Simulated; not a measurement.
Program: an electronic-structure code.

input.yaml

```yaml
crystal:
  periodic: [false, false, false]
  atoms:
    - { symbol: B, position_ang: [0.004467, 0.084129, 0.158559] }
    - { symbol: F, position_ang: [-0.324234, -0.977421, 1.013111] }
    - { symbol: H, position_ang: [1.204942, 0.199547, -0.111449] }
    - { symbol: O, position_ang: [-0.862968, 0.289292, -0.944125] }
    - { symbol: H, position_ang: [-1.682648, -0.219614, -0.812363] }
    - { symbol: "N", position_ang: [-0.272381, 1.51303, 1.26364] }
    - { symbol: H, position_ang: [-1.132153, 1.956511, 0.907893] }
    - { symbol: Si, position_ang: [1.167862, 2.628896, 1.25209] }
    - { symbol: H, position_ang: [2.318036, 1.873087, 1.836013] }
    - { symbol: H, position_ang: [1.397765, 3.041639, -0.165741] }
    - { symbol: H, position_ang: [0.868001, 3.837721, 2.097989] }
    - { symbol: H, position_ang: [-0.486289, 1.126183, 2.194984] }
basis:
  gaussian: { orbitals: def2-SVP }
hamiltonian:
  xc: revpbe
neb:
  order_check: false
  images: 5
  f_tol: 0.03
  max_iterations: 8
  spring: { min: 2.0, max: 10.0 }
  final_atoms:
    - { symbol: B, position_ang: [0.004467, 0.084129, 0.158559] }
    - { symbol: F, position_ang: [-0.324234, -0.977421, 1.013111] }
    - { symbol: H, position_ang: [1.204942, 0.199547, -0.111449] }
    - { symbol: O, position_ang: [-0.862968, 0.289292, -0.944125] }
    - { symbol: H, position_ang: [-1.682648, -0.219614, -0.812363] }
    - { symbol: "N", position_ang: [-0.272381, 1.51303, 1.26364] }
    - { symbol: H, position_ang: [-1.132153, 1.956511, 0.907893] }
    - { symbol: Si, position_ang: [1.167862, 2.628896, 1.25209] }
    - { symbol: H, position_ang: [2.318036, 1.873087, 1.836013] }
    - { symbol: H, position_ang: [1.397765, 3.041639, -0.165741] }
    - { symbol: H, position_ang: [0.868001, 3.837721, 2.097989] }
    - { symbol: H, position_ang: [-0.486289, 1.126183, 2.194984] }
  initial_path: idpp
```

Command:

```bash
$ dft run input.yaml --threads 4 --pin off --max-ram 5120MiB --backend cpu --events-out ev --progress --plain --runs-dir out
```

Q: What does the program answer?

A: The program refused the input.

```
Error: invalid value for `neb.final_atoms`: is identical to crystal.atoms — the two endpoints must differ for a path to exist
```

Timing: the revPBE/def2-SVP path search behind this (12 atoms in its input) lasted 0.02 s of wall time on 4 threads of Arm Neoverse V2. The host was shared, and the program was a development build.
